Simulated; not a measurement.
`C[Si](C)(N)Cl` + H–F → `C[Si](C)(N)F` + HCl at 500 K and 1 bar (ligand exchange at the Si–Cl bond).

Gas-phase electronic energies from the program, PBE0-D4/def2-TZVP geometries. CBS: MP2 limit from def2 TZ/QZ plus the TZ coupled-cluster correction, frozen cores. This one scheme is used for every species. Each species was taken in one conformer, which may not be the lowest.

| species | CCSD(T)/CBS energy (Eh) | H − E (kJ/mol) | S (J/(mol·K)) |
| --- | --- | --- | --- |
| `C[Si](C)(N)Cl` | -884.60739 | 323.8 | 445.6 |
| H–F | -100.39570 | 39.4 | 188.7 |
| `C[Si](C)(N)F` | -524.63708 | 325.1 | 434.0 |
| HCl | -460.38127 | 32.5 | 201.9 |

H − E and S are ideal-gas, rigid-rotor, harmonic terms from PBE0-D4/def2-TZVP, for one conformer and one mirror image of each species. 1 Eh = 2625.50 kJ/mol, R = 8.31446 J/(mol·K).

Problem. By hand: ΔE, ΔH, ΔS and ΔG.

Solution. ΔE = (-524.63708) + (-460.38127) − (-884.60739) − (-100.39570) = -0.01526 Eh = -40.1 kJ/mol. Δ(H − E) = 325.1 + 32.5 − 323.8 − 39.4 = -5.6, so ΔH = -45.7 kJ/mol. ΔS = 434.0 + 201.9 − 445.6 − 188.7 = 1.6 J/(mol·K). ΔG = -45.7 − 500 × (1.6)/1000 = -46.5 kJ/mol.

Problem. By hand: the equilibrium constant, and the temperature at which ΔG would vanish if ΔH and ΔS stayed fixed.

Solution. log₁₀ K = −ΔG/(RT ln 10) = 4.9. ΔH and −TΔS have one sign here, so there is no such temperature. One of them is within its doubt of zero, so this could turn.

The number of gas molecules stays the same, so ΔS is small and ΔH decides. A doubt of 5 kJ/mol in ΔE shifts log₁₀ K by 0.5 here. Other conformers and mirror images would add mixing entropy, several J/(mol·K) or more a flexible species. These are equilibria of isolated gas molecules and say nothing of rates. Largest T1 diagnostic: 0.010 (customary marks: 0.02 for closed shells, 0.045 for open ones).

Wall times of runs on species here (2 to 13 atoms): PBE0-D4/def2-TZVP relaxation (4 runs), 0.65 to 46 s each; PBE0-D4/def2-TZVP vibrational analysis (4 runs), 1.2 s to 4.1 min each. They ran on 2 to 4 threads of Arm Neoverse V1 or Intel Xeon at 2.8 GHz (where recorded). Some hosts were shared, so the times are rough. The program was a development build.
